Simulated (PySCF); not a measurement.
Property card for Cu(acnac)(CNtBu), `CC1=CC(C)=[NH]->[Cu](<-[C-]#[N+]C(C)(C)C)[O]1`

Cu(acnac)(CNtBu), C10H17CuN2O (singlet state).
Structure used (PBE0-D3(BJ)/def2-SVP), in Å, numbered top down from 1:
```xyz
31
C10H17CuN2O angstrom
Cu     0.1531    0.7751    0.0138
O      2.1224    1.0713    0.0338
C      2.6585    2.2139    0.0494
C      4.1694    2.2215    0.0574
C      1.9861    3.4492    0.0603
C      0.5863    3.6355    0.0541
C      0.0734    5.0558    0.0664
N     -0.2963    2.6589    0.0348
H      4.5996    3.2316    0.0683
H      4.5270    1.6645    0.9373
H      4.5354    1.6810   -0.8294
H      2.6013    4.3492    0.0752
H      0.8850    5.7930    0.1098
H     -0.5860    5.2143    0.9349
H     -0.5233    5.2511   -0.8392
H     -1.2490    3.0133    0.0342
C     -0.6216   -0.8749   -0.0166
N     -1.1064   -1.9415   -0.0371
C     -1.6845   -3.2486   -0.0560
C     -2.6005   -3.3474   -1.2783
C     -0.5507   -4.2731   -0.1433
C     -2.4841   -3.4325    1.2358
H     -2.0318   -3.1848   -2.2051
H     -3.0579   -4.3466   -1.3185
H     -3.4025   -2.5974   -1.2253
H     -0.9691   -5.2901   -0.1558
H      0.1237   -4.1810    0.7200
H      0.0369   -4.1242   -1.0605
H     -3.2810   -2.6788    1.3107
H     -1.8306   -3.3377    2.1148
H     -2.9441   -4.4313    1.2475
```

PBE0-D3(BJ)/def2-SVP geometry optimisation, gas phase (PySCF):

```yaml
Rotational_constants_A_B_C: 1.203, 0.225, 0.198 GHz
```

From CAM-B3LYP/def2-SVPD ground state and vertical TDDFT (core frozen in the response) (PySCF):

```yaml
Dipole_moment: 5.59 D
HOMO_energy: -6.58 eV
LUMO_energy: 0.67 eV
HOMO–LUMO_gap: 7.25 eV
Lowest_singlet_excitation: 4.00 eV (310 nm, f = 0.001)
Strongest_line_among_the_15_lowest_singlet_transitions: S8/S9 at 5.28 eV (235 nm, f = 0.219 summed over these states)
Lowest_triplet_excitation_Tamm–Dancoff: 3.11 eV
Static_isotropic_polarisability: 172.4 au
Electronic_spatial_extent_⟨r²⟩_about_the_centre_of_nuclear_charge: 5588 bohr²
```

**B3LYP/pcSseg-1 (pcSseg-2 on Cu) ground state and GIAO shieldings, non-relativistic (PySCF)**

```yaml
13C_chemical_shifts_computed_TMS_as_zero_by_class: 190.8 (C3), 173.4 (C6), 150.5 (C17), 97.9 (C5), 53.8 (C19), 33.4 (C20/C21/C22), 29.4 (C4), 28.4 (C7) ppm
1H_chemical_shifts_computed_TMS_as_zero_by_class: 5.86 (H16), 4.69 (H12), 1.80 (H9/H10/H11), 1.69 (H13/H14/H15), 1.47 (H23/H24/H25/H26/H27/H28/H29/H30/H31) ppm
```

Monoisotopic mass (most abundant isotopes): 244.0637 u.

The vertical singlet–triplet gap S1 − T1 is 0.89 eV (TDDFT singlet less Tamm–Dancoff triplet). The principal polarisabilities are 118.5, 173.0 and 225.6 au; their mean is the isotropic value. The largest Löwdin shares of the HOMO are 0.32 on C5, 0.20 on N8, 0.14 on O2 and 0.12 on C3. S1 lies 3.25 eV below the HOMO–LUMO gap; its leading configuration is HOMO−1→LUMO, weight 0.89. The rotational constants make it an asymmetric top with κ = (2B − A − C)/(A − C) = -0.95, nearer the prolate limit (−1). The 15 singlets span 4.00 to 5.79 eV, and their oscillator strengths add up to 0.69. With B = h/(8π²I), that is 505.379 GHz u Å² over I, the principal moments of inertia are 420.1, 2250.9 and 2553.3 u Å² (most abundant isotopes); the inertial defect Ic − Ia − Ib is -117.7 u Å² (zero for a rigid planar frame, negative otherwise). No computed singlet falls in the visible range (750 to 380 nm, 1.65 to 3.26 eV); S1 lies 0.74 eV above its blue end.

 NMR classes are plain means over equivalent atoms (diastereotopic ones count apart unless rotation or inversion swaps them), as if these changed places fast; in this geometry the members of some classes differ.

For the NMR shielding job (B3LYP/pcSseg-1 (pcSseg-2 on Cu)), time: 4.9 min wall, 10 min CPU; peak memory 3.0 GiB. Hardware: Intel Xeon Platinum 8259CL at 2.50 GHz, 2 threads, shared host with 32 logical CPUs at a one-minute load of 32.
